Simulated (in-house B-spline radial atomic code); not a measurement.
# Ionising the thorium ion Th⁺ with different functionals

Computed with a B-spline radial code for spherical atoms: scalar-relativistic (spin-free X2C) Hamiltonian, Fermi nucleus of rms radius 5.7848 fm, spin-polarised at highest spin, spherical fractional occupations for the functionals, and exact exchange of hybrids averaged over the configuration. The ionisation energy is the difference of two self-consistent energies, [Rn] 6d1 7s2 → [Rn] 5f1 6d1, without Breit or QED terms; ε is the level of the shell that loses the electron (its least bound occupied spin orbital). The two configurations differ by more than the removed electron. There is no spin-orbit coupling in this Hamiltonian.

```json
{"method": "PBE0", "rung": "global hybrid", "ΔSCF (eV)": "11.74", "-ε(7s) (eV)": "10.40"}
{"method": "B3LYP", "rung": "global hybrid", "ΔSCF (eV)": "12.10", "-ε(7s) (eV)": "10.35"}
{"method": "TPSSh", "rung": "global hybrid", "ΔSCF (eV)": "11.52", "-ε(7s) (eV)": "9.98"}
{"method": "BHandHLYP", "rung": "global hybrid", "ΔSCF (eV)": "12.07", "-ε(7s) (eV)": "10.87"}
{"method": "r2SCAN0", "rung": "global hybrid", "ΔSCF (eV)": "?", "-ε(7s) (eV)": "?"}
{"method": "B97-1", "rung": "global hybrid", "ΔSCF (eV)": "11.85", "-ε(7s) (eV)": "10.26"}
{"method": "HSE06", "rung": "range-separated hybrid", "ΔSCF (eV)": "?", "-ε(7s) (eV)": "?"}
{"method": "wB97X", "rung": "range-separated hybrid", "ΔSCF (eV)": "11.93", "-ε(7s) (eV)": "12.28"}
{"method": "CAM-B3LYP", "rung": "range-separated hybrid", "ΔSCF (eV)": "12.01", "-ε(7s) (eV)": "11.37"}
{"method": "LC-wPBE", "rung": "range-separated hybrid", "ΔSCF (eV)": "11.28", "-ε(7s) (eV)": "12.18"}
```

Question: What does HSE06 give?

Answer: ΔSCF 11.85 eV, and -ε(7s) = 10.10 eV.

Question: What does r2SCAN0 give?

Answer: ΔSCF 11.70 eV, and -ε(7s) = 10.42 eV.

Question: Among the functionals, which spreads more, the ΔSCF values or the orbital energies?

Answer: The orbital energies: ΔSCF values span about 0.83 eV and the orbital energies 2.30 eV.

Question: How do they compare with the NIST value?

Answer: NIST lists 12.1 eV ± 0.2 (measured, ground level to ground level). Errors run from -0.82 to +0.00 eV; B3LYP is closest (+0.00 eV), though others lie within the uncertainty of it, and part of that can be cancellation, since the calculations leave out spin-orbit coupling, Breit-QED terms, multiplet and fine-structure energies.

Time and hardware: 10 timed runs behind this needed 1.4 to 12 s of wall time each (median 1.7 s), on one thread (processor not recorded).
